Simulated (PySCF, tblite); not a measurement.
Isomers of C5H3F6P, one GFN2-xTB conformer each. Single-point energies are computed at PBE0/pcSseg-1 (PySCF, gas phase, no added dispersion term), electronic only.

```csv
SMILES,GFN2-xTB relative energy (kJ/mol)
C=CP=C(C(F)(F)F)C(F)(F)F,0.0
C=C/C(=P/C(F)(F)F)C(F)(F)F,21.0
CP(C(F)=C(F)F)C(F)=C(F)F,69.9
```

Conformers: `[CH2:1]=[CH:2][P:3]=[C:4]([C:5]([F:6])([F:7])[F:8])[C:9]([F:10])([F:11])[F:12]` with C1–C2–P3–C4 178°; `[CH2:1]=[CH:2]/[C:3](=[P:4]/[C:5]([F:6])([F:7])[F:8])[C:9]([F:10])([F:11])[F:12]` with C1–C2–C3–P4 176°; `[CH3:1][P:2]([C:3]([F:4])=[C:5]([F:6])[F:7])[C:8]([F:9])=[C:10]([F:11])[F:12]` with C1–P2–C3–F4 11°, C1–P2–C8–F9 109°.

What does PBE0/pcSseg-1 give for the same structures?

```json
{"SMILES": "C=CP=C(C(F)(F)F)C(F)(F)F", "PBE0/pcSseg-1 E (Eh)": "-1131.71584", "PBE0/pcSseg-1 (kJ/mol)": "0.0", "GFN2-xTB (kJ/mol)": "0.0", "point group": "near Cs"}
{"SMILES": "C=C/C(=P/C(F)(F)F)C(F)(F)F", "PBE0/pcSseg-1 E (Eh)": "-1131.70503", "PBE0/pcSseg-1 (kJ/mol)": "28.4", "GFN2-xTB (kJ/mol)": "21.0", "point group": "near Cs"}
{"SMILES": "CP(C(F)=C(F)F)C(F)=C(F)F", "PBE0/pcSseg-1 E (Eh)": "-1131.64813", "PBE0/pcSseg-1 (kJ/mol)": "177.8", "GFN2-xTB (kJ/mol)": "69.9", "point group": "C1"}
```

Both levels put the same isomer lowest; measured from each level's own lowest isomer, the values differ by up to 107.9 kJ/mol (CP(C(F)=C(F)F)C(F)=C(F)F: 69.9 against 177.8). 

Which frontier levels, dipoles and rotational constants go with these structures?

```json
{"SMILES": "C=CP=C(C(F)(F)F)C(F)(F)F", "HOMO (eV, PBE0/pcSseg-1)": "-8.26", "LUMO (eV)": "-3.32", "dipole (D)": "4.24", "A, B, C (MHz)": "1098, 691.9, 497.8"}
{"SMILES": "C=C/C(=P/C(F)(F)F)C(F)(F)F", "HOMO (eV, PBE0/pcSseg-1)": "-7.74", "LUMO (eV)": "-3.38", "dipole (D)": "3.19", "A, B, C (MHz)": "1432, 583.5, 485.5"}
{"SMILES": "CP(C(F)=C(F)F)C(F)=C(F)F", "HOMO (eV, PBE0/pcSseg-1)": "-7.03", "LUMO (eV)": "-0.59", "dipole (D)": "1.71", "A, B, C (MHz)": "1326, 506.1, 423.6"}
```

What happens when harmonic zero-point energies from GFN2-xTB frequencies are added?

| SMILES | ZPE (kJ/mol) | electronic (kJ/mol) | with ZPE (kJ/mol) |
| --- | --- | --- | --- |
| C=CP=C(C(F)(F)F)C(F)(F)F | 196.5 | 0.0 | 0.0 |
| C=C/C(=P/C(F)(F)F)C(F)(F)F | 197.0 | 28.4 | 28.9 |
| CP(C(F)=C(F)F)C(F)=C(F)F | 194.1 | 177.8 | 175.4 |

The zero-point energies span 2.9 kJ/mol. The order is unchanged.

As an exercise, what shares would exp(−E/RT) give at 1000 K from these electronic energies alone (no entropy, no degeneracies)?

RT = 8.314 kJ/mol: C=CP=C(C(F)(F)F)C(F)(F)F 96.8 %, C=C/C(=P/C(F)(F)F)C(F)(F)F 3.2 %, CP(C(F)=C(F)F)C(F)=C(F)F under 0.1 %.

Wall-clock times with 15 atoms in the input, where recorded: PBE0/pcSseg-1 NMR shielding in PySCF (3 runs), 48 s to 2.1 min each. They ran on one thread of AMD EPYC 7R43 or Arm Neoverse V1 (where recorded). Some hosts were shared with other jobs, which can slow a run.
